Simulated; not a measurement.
Harmonic frequencies (cm⁻¹) at PBE0-D4/def2-TZVP from the program: 121, 138, 198, 485, 545, 592, 617, 713, 745, 845, 995, 995, 1234, 1348, 1429, 1692, 2017, 2039, 3136, 3165, 3263.

Each molecule was computed in one conformer, which needn't be the lowest.

**Question.** Which molecule is it?
A. `C=C[O][GaH2]`
B. `C=[C](O)[GaH2]`
C. `C[C](=O)[GaH2]`
D. `[GaH2][CH]1CO1`

**Answer.** A.

Wall-clock times of runs on species here: PBE0-D4/def2-TZVP vibrational analysis (4 runs), 2.3 to 2.6 min each. They ran on 2 threads of AMD EPYC 7B13 or Arm Neoverse V2. Shared hosts; development build.
